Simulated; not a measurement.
Cu(tfac)(CO) (C6H4CuF3O3). Total charge 0; singlet. Geometry PBE-D4/def2-SVP; atoms count from 1.

```csv
atom,x (Å),y (Å),z (Å)
Cu1,0.5436,0.3343,-2.2359
O2,-1.1171,-0.1801,-1.3510
C3,-1.2495,-0.3238,-0.0873
C4,-2.6264,-0.7307,0.3855
C5,-0.2161,-0.1312,0.8683
C6,1.0988,0.2469,0.5483
C7,2.0730,0.4077,1.7417
F8,2.1645,-0.7492,2.4419
F9,1.6263,1.3612,2.5953
F10,3.3016,0.7506,1.3354
O11,1.6037,0.4797,-0.5964
H12,-2.9043,-1.6946,-0.0883
H13,-3.3679,0.0163,0.0356
H14,-2.6955,-0.8300,1.4839
H15,-0.4568,-0.2869,1.9283
C16,0.9705,0.5858,-3.9495
O17,1.2513,0.7441,-5.0559
```

Single mean-field runs in def2-TZVP are fitted with def2-universal-jkfit.

Estimate the Mulliken populations from the PBE0/def2-TZVP orbitals of the program.


```json
{"atom": "Cu1", "charge (e)": "0.32", "d electrons": "9.70"}
{"atom": "O2", "charge (e)": "-0.43", "d electrons": "–"}
{"atom": "C3", "charge (e)": "0.45", "d electrons": "–"}
{"atom": "C4", "charge (e)": "-0.38", "d electrons": "–"}
{"atom": "C5", "charge (e)": "-0.51", "d electrons": "–"}
{"atom": "C6", "charge (e)": "0.38", "d electrons": "–"}
{"atom": "C7", "charge (e)": "0.45", "d electrons": "–"}
{"atom": "F8", "charge (e)": "-0.16", "d electrons": "–"}
{"atom": "F9", "charge (e)": "-0.16", "d electrons": "–"}
{"atom": "F10", "charge (e)": "-0.14", "d electrons": "–"}
{"atom": "O11", "charge (e)": "-0.42", "d electrons": "–"}
{"atom": "H12", "charge (e)": "0.15", "d electrons": "–"}
{"atom": "H13", "charge (e)": "0.15", "d electrons": "–"}
{"atom": "H14", "charge (e)": "0.13", "d electrons": "–"}
{"atom": "H15", "charge (e)": "0.14", "d electrons": "–"}
{"atom": "C16", "charge (e)": "0.08", "d electrons": "–"}
{"atom": "O17", "charge (e)": "-0.03", "d electrons": "–"}
```
Mulliken values depend strongly on the basis.

And the Mayer bond orders between heavy atoms (over 0.3)?

Cu1–O2 0.52 (1.95 Å); Cu1–O11 0.49 (1.96 Å); Cu1–C16 0.93 (1.78 Å); O2–C3 1.44 (1.28 Å); C3–C4 1.00 (1.51 Å); C3–C5 1.29 (1.42 Å); C5–C6 1.40 (1.41 Å); C6–C7 1.00 (1.55 Å); C6–O11 1.43 (1.27 Å); C7–F8 1.14 (1.36 Å); C7–F9 1.14 (1.36 Å); C7–F10 1.18 (1.34 Å); C16–O17 2.34 (1.15 Å).
